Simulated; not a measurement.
Reactions of `B[SiH2]N=C`.

Program: an electronic-structure code. Geometries: PBE0-D4/def2-TZVP. ΔE: electronic, gas phase. CCSD(T)/CBS is the MP2 limit (def2-TZVPP, def2-QZVPP) plus CCSD(T) − MP2 in def2-TZVPP, frozen cores. This one scheme is used for every species. DFT in def2-TZVPP. For Br outer-core shells are correlated without core-valence functions, which leaves a few kJ/mol of doubt a bond. Scalar relativity is left out up to krypton. One conformer a species, not always the lowest. Close contacts that the SMILES don't draw, and that count in the energies: Br···B 2.40 Å in `B[SiH](Br)N=C`; Br···B 2.66 Å in `B[SiH](F)Br`.

```
                                                                 reaction  CCSD(T)/CBS(def2) (eV)
                                  `B[SiH2]N=C` + NH₃ → `C=N[SiH2]N` + BH₃                   -0.78
`B[SiH2]N=C` + `[CH3][Al]([Br])[Br]` → `B[SiH](Br)N=C` + `[CH3][AlH][Br]`                    0.59
                          `B[SiH2]N=C` + `B1CN1` → `C=N[SiH2]N1BC1` + BH₃                   -1.06
               `B[SiH2]N=C` + `CC(=S)C(C)F` → `B[SiH](C)N=C` + `CC(=S)CF`                   -0.25
            `B[SiH2]N=C` + `CN[SiH](F)Br` → `C=N[SiH2]NC` + `B[SiH](F)Br`                       ?
                      `B[SiH2]N=C` + `O[SiH3]` → `C=N[SiH2][SiH2]O` + BH₃                   -0.13
                                 `B[SiH2]N=C` + HCl → `B[SiH2]Cl` + `C=N`                   -0.64
                  `B[SiH2]N=C` + `C[SiH2]BO` → `B[SiH2]B[SiH2]C` + `C=NO`                       ?
                               `B[SiH2]N=C` + CH₃OH → `B[SiH2]OC` + `C=N`                       ?
                                         `B[SiH2]N=C` → `BN=C` + `[SiH2]`                    1.32
```

Fill in the missing values. (An estimate is asked.)

The program gave: `B[SiH2]N=C` + `CN[SiH](F)Br` → `C=N[SiH2]NC` + `B[SiH](F)Br`: +0.18 eV; `B[SiH2]N=C` + `C[SiH2]BO` → `B[SiH2]B[SiH2]C` + `C=NO`: +3.56 eV; `B[SiH2]N=C` + CH₃OH → `B[SiH2]OC` + `C=N`: -0.56 eV.

Largest T1 diagnostic: 0.016, for `BN=C`.

Wall-clock times of runs on species here (2 to 15 atoms): PBE0-D4/def2-TZVPP single point (27 runs), 0.2 to 4.2 s each on 2 to 4 threads, plus one NVIDIA H100 GPU for one of the runs; CCSD(T)/def2-TZVPP single point (27 runs), 0.25 s to 9.3 min each on 2 to 4 threads, plus one NVIDIA H100 GPU for 2 of the runs. They ran on various AMD EPYC, Arm Neoverse and Intel Xeon processors (where recorded). Some hosts and some GPUs were shared with other jobs. The program was a development build.
